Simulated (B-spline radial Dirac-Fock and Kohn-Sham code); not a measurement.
**Electron momentum distribution of Lr²⁺: Compton profiles**

System: Lr²⁺, configuration [Rn] 5f14 7s1.

Calculated with a radial finite-basis atomic code, using the impulse approximation on Dirac-Fock orbitals of the configuration average with a finite nucleus. pz is in atomic units of momentum; subshell profiles are per electron, for a selection of subshells; open shells are spread over both j values by their weights.

```
  pz  J total  J 3d3/2   J 6p1/2   J 6p3/2   J 7s1/2
0.34    9.852   0.0210     0.301     0.368     0.573
0.46    9.464   0.0210     0.298     0.359     0.310
0.62    9.037   0.0210     0.288     0.337     0.125
0.84    8.528   0.0210     0.262     0.285    0.0722
 1.1    7.886   0.0210     0.216     0.205    0.0677
 1.5    6.936   0.0210     0.133    0.0970    0.0330
 2.1    5.940   0.0210    0.0465    0.0258   0.00651
 2.8    5.050   0.0210    0.0175    0.0160   0.00471
 3.8    3.809   0.0210    0.0154    0.0126   0.00270
 5.2    2.581   0.0210   0.00760   0.00373  0.000650
   7    1.870   0.0209   0.00203   0.00167  0.000511
 9.5    1.337   0.0204   0.00164   0.00114  0.000184
  13   0.8298   0.0187  0.000528  0.000248  6.90e-05
  17   0.5132   0.0154  0.000190  0.000185  4.72e-05
  24   0.2556  0.00870  0.000130  6.76e-05  7.98e-06
  32   0.1326  0.00371  3.08e-05  1.51e-05  6.29e-06
```

Q: What is the peak value J(0), and which subshell contributes most to it?

A: J(0) = 10.66. The 6p3/2 subshell gives the largest part, 14 %.

Mean momentum ⟨p⟩ by subshell (a.u.): 1s1/2 142, 2s1/2 50.0, 2p1/2 64.2, 2p3/2 47.3, 3s1/2 24.1, 3p1/2 28.6, 3p3/2 23.6, 3d3/2 28.3, 3d5/2 27.0, 4s1/2 13.0, 4p1/2 14.7, 4p3/2 12.6, 4d3/2 14.3, 4d5/2 13.7, 4f5/2 15.2, 4f7/2 15.0, 5s1/2 6.78, 5p1/2 7.33, 5p3/2 6.33, 5d3/2 6.54, 5d5/2 6.26, 5f5/2 5.36, 5f7/2 5.19, 6s1/2 2.85, 6p1/2 2.91, 6p3/2 2.30, 7s1/2 0.889.
